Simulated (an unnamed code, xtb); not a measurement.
**Isomers of C4H7FS2 in order of energy**

4 gas-phase structures of C4H7FS2, from a drawn sample of its isomers (lower ones may exist). Each was relaxed with GFN2-xTB; where two conformers were screened, the lower at r2SCAN-D4/def2-SVP is listed:

A. `C[C@@H]1SC[C@H](F)S1`, a singlet
B. `C[C@]1(F)CSCS1`, a singlet
C. `C/C=C/SSCF`, a singlet
D. `CS[C@@H]1CS[C@H]1F`, a singlet

Task: Estimate their order in r2SCAN-D4/def2-SVP energy at these geometries, lowest first.

Result: Calculated order at r2SCAN-D4/def2-SVP: B (0.0), A (13.0), D (81.3), C (86.4) kJ/mol.

Energies above the lowest of each column, in kJ/mol; the last columns are at B3LYP/def2-SVP geometries and were run for some of them only (a dash: not run or not comparable):

| structure | GFN2-xTB | HF/STO-3G | r2SCAN-D4/def2-SVP | B3LYP/def2-SVP | CCSD(T)/def2-SVP + ΔMP2/def2-TZVPP |
| --- | --- | --- | --- | --- | --- |
| B | 0.0 | 0.0 | 0.0 | 0.0 | 0.0 |
| A | 1.7 | 10.4 | 13.0 | 4.8 | 8.7 |
| D | 54.7 | 85.9 | 81.3 | 69.9 | – |
| C | 40.0 | 185.9 | 86.4 | – | – |

Every level run on B puts it lowest or level with the lowest. Some further structures that were screened fall inside this span and aren't listed. Flexible structures stand in one conformer each, not always the lowest. Frequencies (GFN2-xTB) were run for A, B alone. ΔMP2 is the change of the MP2 energy from the smaller to the larger basis.

Over these structures GFN2-xTB departs from r2SCAN-D4/def2-SVP by 15.4 kJ/mol on average once a common shift is removed. The r2SCAN-D4/def2-SVP energy: about 0.63 s on a shared host (unnamed code, xtb 6.7.1).
